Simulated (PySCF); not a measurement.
Isomers C7H10Cl2Si:

A. SMILES ClC(/C(=C\C#C)[SiH](C)C)Cl
B. SMILES CC#C/C([SiH3])=C(\C)C(Cl)Cl
C. SMILES C=C(C)[Si@H](Cl)C1=C(Cl)CC1

Spectrum 1. ¹H NMR (400 MHz, computed): δ 6.21 (br s, 1H), 5.87 (br s, 1H), 5.40 (s, 1H), 2.90 (m, 1H), 2.90 (m, 1H), 2.64 (m, 1H), 2.43 (m, 1H), 2.14 (s, 3H). ¹³C{¹H} NMR (computed): δ 158.7 (C), 152.9 (C), 150.1 (C), 136.8 (CH2), 41.7 (CH2), 29.0 (CH2), 25.1 (CH3).

Spectrum 2. ¹H NMR (400 MHz, computed): δ 7.16 (s, 1H), 5.75 (d, 1H), 5.16 (sept, 1H), 3.38 (d, 1H), 0.21 (d, 6H). ¹³C{¹H} NMR (computed): δ 168.7 (C), 121.4 (CH), 100.0 (CH), 86.0 (CH), 81.9 (C), -1.3 (CH3).

Spectrum 3. ¹H NMR (400 MHz, computed): δ 6.29 (s, 1H), 4.38 (s, 3H), 2.52 (s, 3H), 2.33 (s, 3H). ¹³C{¹H} NMR (computed): δ 166.2 (C), 118.9 (C), 110.7 (C), 89.5 (CH), 87.6 (C), 18.8 (CH3), 6.4 (CH3).

[PySCF 2.14: σ from GIAO-PBE0/pcSseg-1; geometry from GFN2-xTB; isolated molecule; relativity neglected; single conformer; equivalent nuclei averaged]

Scale: ¹H (σref 31.72) and ¹³C (σref 186.93) against TMS (reference shieldings calculated alike). Where no couplings were computed, multiplicities follow the n + 1 count of equivalent neighbours, and m marks all less simple cases (inequivalent or close neighbours, rings, F or P nearby). Shifts are as computed. Against solution values, carbons near 30 ppm lie about +3 ppm off and those near 130 ppm about +5 ppm; carbons on Cl a further +6 ppm. Of 1309 compounds with measured shifts, 239 miss one by over three times the rms of a fit or turn the order of signals round; such compounds aren't used in these exercises. Carbons bonded to Cl come out too deshielded.

Match each spectrum to its structure.

Answers

1–C, 2–A, 3–B.

- Spectrum 1 (C): 7 ¹³C signals; δC 158.7 is a fully substituted alkene carbon; δC 152.9 is a fully substituted alkene carbon.
- Spectrum 2 (A): 6 ¹³C signals; δC 121.4 is an alkene CH; δC 100.0 is a terminal alkyne carbon.
- Spectrum 3 (B): 7 ¹³C signals; δC 118.9 is a fully substituted alkene carbon; δC 89.5 is an allylic sp3 CH bonded to 2 Cl.

Cost: 3 timed runs behind this (PBE0/pcSseg-1 NMR shielding; inputs of 20 atoms) needed 2.2 to 4.2 min of wall time each, on one thread of Arm Neoverse N1 or Intel Xeon at 2.5 GHz. The hosts were shared with other jobs.
